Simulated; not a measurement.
`C[O][AlH][F]` + PH₃ → `[F][AlH][PH2]` + CH₃OH  (ligand exchange at the Al–O bond)

Gas-phase electronic energies from the program, PBE0-D4/def2-TZVP geometries. CCSD(T)/CBS is the MP2 limit (def2-TZVPP, def2-QZVPP) plus CCSD(T) − MP2 in def2-TZVPP, frozen cores. This one scheme is used for every species. DFT in def2-TZVPP. HSE06 is defined as in plane-wave codes. Each species was taken in one conformer, which may not be the lowest.

Task: Is it downhill or uphill in electronic energy at CCSD(T)/CBS, and by how much? (An estimate is asked.)

Result: Computed: Uphill: ΔE = +21.8 kcal/mol.

Task: What do these levels give: r2SCANh-D4, r2SCAN0-D4, HSE06-D4, CAM-B3LYP-D4, ωB97M-V, B2PLYP, PBE, PBE0, LC-ωPBE, CCSD/def2-TZVPP, CCSD(T)/def2-TZVPP, HF/CBS(def2)? (Estimate.)

Result: The calculation gave: r2SCANh-D4 21.7, r2SCAN0-D4 21.7, HSE06-D4 19.1, CAM-B3LYP-D4 24.8, ωB97M-V 22.7, B2PLYP 23.8, PBE 18.7, PBE0 19.2, LC-ωPBE 21.4, CCSD/def2-TZVPP 23.4, CCSD(T)/def2-TZVPP 22.8, HF/CBS(def2) 26.0 kcal/mol.

Largest T1 diagnostic among the species: 0.014.

Leaving LDA and LC-ωPBE aside and taking each functional with its dispersion term where it has one, the values, not all of them listed here, spread over 6.1 kcal/mol, from PBE-D4 to CAM-B3LYP-D4. LDA lies +1.1 kcal/mol from PBE without D4. In def2-TZVPP, CCSD(T) changes the Hartree–Fock value by −2.9 kcal/mol (the triples alone add −0.6 kcal/mol) and MP2 changes it by −2.2 kcal/mol. From BLYP to BHLYP (50 % exact exchange), in def2-TZVPP and without D4, ΔE moves by +1.3 kcal/mol.

Wall-clock times of runs on species here (4 to 8 atoms): PBE0-D4/def2-TZVPP single point (4 runs), 0.65 to 4.3 s each; r2SCAN0-D4/def2-TZVPP single point (4 runs), 1.4 to 7.5 s each; wB97M-V/def2-TZVPP single point (4 runs), 2.8 to 17 s each; CCSD(T)/def2-QZVPP single point (2 runs), 10 to 87 s each. They ran on 2 threads of Intel Xeon at 2.6 GHz (where recorded). Some hosts were shared with other jobs. The program was a development build.
